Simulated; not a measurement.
Neutral disilazane, H₇NSi₂, triplet, at a GFN2-xTB geometry of its anion, not relaxed for the neutral molecule (a higher spin typed on purpose: for a closed-shell molecule this is an excited state).

The program was given this input:
Input:
```yaml
crystal:
  periodic: [false, false, false]
  atoms:
    - {symbol: Si, position_ang: [1.61020685, -0.06981424, 0.15318059]}
    - {symbol: N, position_ang: [-0.07554875, -0.50750015, -0.30506465]}
    - {symbol: Si, position_ang: [-1.51933345, 0.33207287, -0.04579283]}
    - {symbol: H, position_ang: [2.17352014, -1.20371441, -0.73162066]}
    - {symbol: H, position_ang: [1.18092653, 1.29518758, 0.69180555]}
    - {symbol: H, position_ang: [2.10678990, -0.63600576, 1.45820873]}
    - {symbol: H, position_ang: [-0.12425191, -1.28894166, -0.94326770]}
    - {symbol: H, position_ang: [-2.63063371, -0.55357444, -0.48159288]}
    - {symbol: H, position_ang: [-1.76361176, 1.62045103, -0.75044676]}
    - {symbol: H, position_ang: [-1.68612541, 0.64747801, 1.38893781]}
basis:
  gaussian:
    orbitals: STO-3G
magnetization: {spin_polarized: true, initial_magnetization: 2}
correlation: {method: mp2}
```

**Question.** What number of basis functions does MP2/STO-3G give?

**Answer.** 30

**Question.** What total energy does MP2/STO-3G give?

**Answer.** -628.8986 Eh

**Question.** Give the SCF-reference <S^2> at the level MP2/STO-3G.

**Answer.** 2.024

**Question.** Give the MP2 correlation energy at the level MP2/STO-3G.

**Answer.** -0.1164 Eh
